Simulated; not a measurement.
Results of a calculation; reference values are marked as such.
The nobelium ion No3+, 99 electrons, occupied as [Rn] 5f13. Code: a radial shooting solver on a logarithmic mesh with Libxc functionals. Model: non-relativistic Kohn-Sham, LB94 model potential, spin-polarised, spherical densities, point nucleus; open shells are filled with parallel spins first (spin-orbit coupling, left out, can overturn this in heavy ions); relativity is left out, which matters for an element this heavy.

Normalised radial functions P(r) = r R(r), r in bohr:

r           6s up  6s down  5f down
0.001029   0.0369   0.0369   0.0000
0.001188   0.0420   0.0419   0.0000
0.001372   0.0475   0.0474   0.0000
0.001597   0.0540   0.0539   0.0000
0.001845   0.0607   0.0606   0.0000
0.00213    0.0680   0.0678   0.0000
0.00248    0.0762   0.0760   0.0000
0.002864   0.0843   0.0841   0.0000
0.003334   0.0930   0.0928   0.0000
0.003851   0.1012   0.1010   0.0000
0.004447   0.1090   0.1087   0.0000
0.005177   0.1161   0.1159   0.0000
0.005979   0.1212   0.1210   0.0000
0.006905   0.1240   0.1237   0.0001
0.008039   0.1233   0.1230   0.0001
0.009284   0.1181   0.1179   0.0002
0.01072    0.1075   0.1073   0.0003
0.01248    0.0893   0.0891   0.0005
0.01441    0.0644   0.0643   0.0009
0.01665    0.0319   0.0319   0.0015
0.01938   -0.0101  -0.0101   0.0026
0.02238   -0.0554  -0.0553   0.0043
0.02585   -0.1028  -0.1026   0.0070
0.03009   -0.1495  -0.1492   0.0117
0.03475   -0.1834  -0.1830   0.0187
0.04014   -0.1992  -0.1988   0.0293
0.04672   -0.1876  -0.1872   0.0463
0.05396   -0.1439  -0.1436   0.0700
0.06282   -0.0630  -0.0628   0.1055
0.07255    0.0388   0.0387   0.1514
0.08378    0.1475   0.1472   0.2112
0.09754    0.2410   0.2406   0.2892
0.1126     0.2789   0.2784   0.3745
0.1301     0.2434   0.2429   0.4637
0.1514     0.1195   0.1193   0.5489
0.1749    -0.0571  -0.0570   0.6030
0.202     -0.2407  -0.2403   0.6112
0.2352    -0.3687  -0.3680   0.5500
0.2716    -0.3663  -0.3656   0.4133
0.3136    -0.2208  -0.2203   0.1994
0.3651     0.0513   0.0513  -0.0931
0.4217     0.3308   0.3302  -0.4002
0.487      0.5199   0.5188  -0.6929
0.5669     0.5282   0.5269  -0.9410
0.6547     0.3313   0.3302  -1.0871
0.7562    -0.0151  -0.0156  -1.1339
0.8803    -0.4336  -0.4332  -1.0828
1.017     -0.7680  -0.7668  -0.9615
1.184     -0.9719  -0.9702  -0.7900
1.367     -1.0015  -1.0003  -0.6167
1.579     -0.8983  -0.8982  -0.4550
1.838     -0.7023  -0.7035  -0.3100
2.122     -0.4931  -0.4950  -0.2019
2.451     -0.3062  -0.3082  -0.1221
2.853     -0.1600  -0.1616  -0.0653
3.295     -0.0741  -0.0751  -0.0323
3.806     -0.0289  -0.0294  -0.0141
4.43      -0.0087  -0.0089  -0.0050
5.117     -0.0022  -0.0023  -0.0016

6s up: eigenvalue -76.319 eV, 5 radial nodes at r = 0.0187, 0.0689, 0.167, 0.356, 0.752 bohr, <r> = 1.44 bohr, 90 % of the charge inside 2.05 bohr. 6s down: eigenvalue -75.901 eV, 5 radial nodes at r = 0.0187, 0.0689, 0.167, 0.356, 0.752 bohr, <r> = 1.44 bohr, 90 % of the charge inside 2.05 bohr. 5f down: eigenvalue -54.462 eV, 1 radial node at r = 0.349 bohr, <r> = 0.935 bohr, 90 % of the charge inside 1.45 bohr.

Time and hardware: the run behind this took 0.27 s of wall time on one thread (processor not recorded).
